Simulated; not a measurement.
Coupled-cluster diagnostics for the cluster CoS₂⁻.

Geometry of the singlet (PBE0-D4/def2-TZVPD):

```
atom   x (Å)   y (Å)   z (Å)
 Co1  -1.112   1.282  -0.343
  S2   0.547  -1.642   0.241
  S3   0.564   0.360   0.101
```

Correlated methods freeze 15 core orbitals; core or outer-core shells of Co are correlated, in sets that lack core-valence functions. Another isomer (quintet) lies 2.63 eV lower at PBE0-D4/def2-TZVPD; other spin states weren't run for this one.

Estimate the CCSD(T) correlation energy, the shares of MP2 and (T), T1 and the reference's ⟨S²⟩ for: charge -1, singlet, own geometry in def2-TZVPPD; and the rough time on 4 threads of Arm Neoverse V2 on a shared host.


```csv
state,basis,correlation (eV),MP2 share (%),(T) share (%),T1,⟨S²⟩ (pure),wall time,remarks
"charge -1, singlet, own geometry",def2-TZVPPD,-30.457,98.9,5.5,0.077,0.00 (0.00),42 s,"flagged by the program, large T1, restricted SCF unstable"
```
Customary marks for T1 are 0.02 (closed shells), 0.045 (open shells) and about 0.05 (3d metals). T1 exceeds 0.02 in 1 of 1 rows and 0.045 in 1; the higher it lies, the less the single-reference result can be trusted.
